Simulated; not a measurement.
Values are calculated unless marked as measured or tabulated.
Isoelectronic series with 91 electrons, each ion in its NIST ground configuration. Level of theory: scalar-relativistic Kohn-Sham, r2SCAN, spin-polarised, spherical densities, finite nucleus; open shells are filled with parallel spins first (spin-orbit coupling, left out, can overturn this in heavy ions); meta-GGA in the generalised Kohn-Sham scheme; Fermi nuclear charge, rms radius of each element as measured or else 0.836 A^(1/3) + 0.57 fm (a radial shooting solver on a logarithmic mesh with Libxc functionals). Total energies (hartree) and orbital eigenvalues (eV) (* marks an orbital that is empty in some or all of the ions):

[
 {"ion": "Pa", "configuration": "[Rn] 5f2 6d1 7s2", "E (hartree)": "-27193.8328", "5f down*": "-1.0636", "6d down*": "-1.5918", "5f up": "-2.7029", "6d up*": "-2.7352"},
 {"ion": "U+", "configuration": "[Rn] 5f3 7s2", "E (hartree)": "-27964.5444", "5f down*": "-9.1381", "6d down*": "-8.1344", "5f up": "-11.3525", "6d up*": "-8.9018"},
 {"ion": "Np2+", "configuration": "[Rn] 5f5", "E (hartree)": "-28751.2270", "5f down*": "-11.5273", "6d down*": "-11.2681", "5f up": "-15.1284", "6d up*": "-13.0977"},
 {"ion": "Pu3+", "configuration": "[Rn] 5f5", "E (hartree)": "-29551.3694", "5f down*": "-25.5241", "6d down*": "-20.9913", "5f up": "-29.5200", "6d up*": "-22.7529"},
 {"ion": "Am4+", "configuration": "[Rn] 5f5", "E (hartree)": "-30367.0193", "5f down*": "-41.7813", "6d down*": "-32.1792", "5f up": "-46.1140", "6d up*": "-33.8948"},
 {"ion": "Cm5+", "configuration": "[Rn] 5f5", "E (hartree)": "-31198.3222", "5f down*": "-59.9230", "6d down*": "-44.6235", "5f up": "-64.5578", "6d up*": "-46.3112"},
 {"ion": "Bk6+", "configuration": "[Rn] 5f5", "E (hartree)": "-32044.3470", "5f down*": "-79.7573", "6d down*": "-58.2180", "5f up": "-84.6706", "6d up*": "-59.8919"},
 {"ion": "Cf7+", "configuration": "[Rn] 5f5", "E (hartree)": "-32905.6239", "5f down*": "-101.1636", "6d down*": "-72.8954", "5f up": "-106.3377", "6d up*": "-74.5665"},
 {"ion": "Es8+", "configuration": "[Rn] 5f5", "E (hartree)": "-33782.7472", "5f down*": "-124.0581", "6d down*": "-88.6081", "5f up": "-129.4795", "6d up*": "-90.2853"},
 {"ion": "Fm9+", "configuration": "[Rn] 5f5", "E (hartree)": "-34675.5635", "5f down*": "-148.3794", "6d down*": "-105.3210", "5f up": "-154.0374", "6d up*": "-107.0110"},
 {"ion": "Md10+", "configuration": "[Rn] 5f5", "E (hartree)": "-35584.8313", "5f down*": "-174.0797", "6d down*": "-123.0061", "5f up": "-179.9656", "6d up*": "-124.7143"},
 {"ion": "No11+", "configuration": "[Rn] 5f5", "E (hartree)": "-36510.5978", "5f down*": "-201.1216", "6d down*": "-141.6410", "5f up": "-207.2282", "6d up*": "-143.3720"},
 {"ion": "Lr12+", "configuration": "[Rn] 5f5", "E (hartree)": "-37452.6526", "5f down*": "-229.4750", "6d down*": "-161.2081", "5f up": "-235.7963", "6d up*": "-162.9652"},
 {"ion": "Rf13+", "configuration": "[Rn] 5f5", "E (hartree)": "-38412.2706", "5f down*": "-259.1136", "6d down*": "-181.6913", "5f up": "-265.6446", "6d up*": "-183.4776"},
 {"ion": "Db14+", "configuration": "[Rn] 5f5", "E (hartree)": "-39389.3188", "5f down*": "-290.0166", "6d down*": "-203.0782", "5f up": "-296.7529", "6d up*": "-204.8962"},
 {"ion": "Sg15+", "configuration": "[Rn] 5f5", "E (hartree)": "-40384.1428", "5f down*": "-322.1659", "6d down*": "-225.3578", "5f up": "-329.1037", "6d up*": "-227.2095"},
 {"ion": "Bh16+", "configuration": "[Rn] 5f5", "E (hartree)": "-41397.1063", "5f down*": "-355.5458", "6d down*": "-248.5206", "5f up": "-362.6821", "6d up*": "-250.4079"},
 {"ion": "Hs17+", "configuration": "[Rn] 5f5", "E (hartree)": "-42428.8610", "5f down*": "-390.1424", "6d down*": "-272.5583", "5f up": "-397.4743", "6d up*": "-274.4829"},
 {"ion": "Mt18+", "configuration": "[Rn] 5f5", "E (hartree)": "-43478.2780", "5f down*": "-425.9458", "6d down*": "-297.4650", "5f up": "-433.4710", "6d up*": "-299.4281"}
]

5f down drops below 6d down between Pa and U+. 5f up drops below 6d up between Pa and U+.

Run times: 19 timed runs behind this took 0.22 to 0.3 s of wall time each (median 0.25 s), on one thread (processor not recorded).
